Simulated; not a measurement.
Energy profile

The step: CH₅N ([CH3][NH2]) + BH₃O ([BH2][OH]) → CH₆BN ([BH2][NH][CH3]) + H₂O; bonds formed: O2–H5; dative contacts that become bonds: B1–N6; bonds broken: B1–O2, H5–N6 (atoms numbered as in the saddle structure below).

| atom | x (Å) | y (Å) | z (Å) |
| --- | --- | --- | --- |
| B1 | 0.4987 | -0.7425 | 0.7592 |
| O2 | 1.5654 | 0.4567 | 1.0523 |
| H3 | 1.1069 | -1.7782 | 0.7205 |
| H4 | -0.4087 | -0.6626 | 1.5512 |
| H5 | 1.0896 | 0.6786 | 0.0399 |
| N6 | 0.1618 | -0.1381 | -0.6296 |
| C7 | -1.1791 | 0.3472 | -0.9084 |
| H8 | 1.2529 | 1.0496 | 1.7420 |
| H9 | 0.5282 | -0.6681 | -1.4085 |
| H10 | -1.5083 | 0.9894 | -0.0895 |
| H11 | -1.9063 | -0.4666 | -0.9991 |
| H12 | -1.2015 | 0.9344 | -1.8302 |

Electronic energies by CCSD(T) at an estimated basis limit (MP2 extrapolated from triple and quadruple zeta, plus CCSD(T) − MP2 in triple zeta), on PBE0-D4/def2-TZVP structures; CH8BNO, singlet; no counterpoise correction. Program: an electronic-structure code. Basis: def2-TZVPP and def2-QZVPP. Cores are frozen in the correlated methods. Extrapolation: Hartree–Fock as exp(−7.88 √X), correlation as X^−2.97.

Give the profile in kJ/mol, counted from the separated reactants. (An estimate is asked for; the value comes from the calculation.)

By the calculation:
```csv
point,kJ/mol
"separated: BH3O (linked as [BH2][OH]; B1, O2, H3, H4, H8; singlet) + CH5N (linked as [CH3][NH2]; H5, N6, C7, H9, H10, H11, H12; singlet)",0.0
start structure,-72.6
saddle,44.5
end structure,-31.9
"separated: CH6BN (linked as [BH2][NH][CH3]; B1, H3, H4, N6, C7, H9, H10, H11, H12; singlet) + H2O (O2, H5, H8; singlet)",-17.6
```

No T1 diagnostic of these runs exceeds 0.014.

For scale, one of the runs: CCSD(T)/def2-TZVPP, 236 basis functions, launched by `dft run in.yaml --threads 4 --pin off --events-out ev --progress --plain --max-ram 9574MiB`. Hardware: 4 CPU threads of an Arm Neoverse V2, shared host. Wall time 90 s; peak host memory 4.6 GiB.
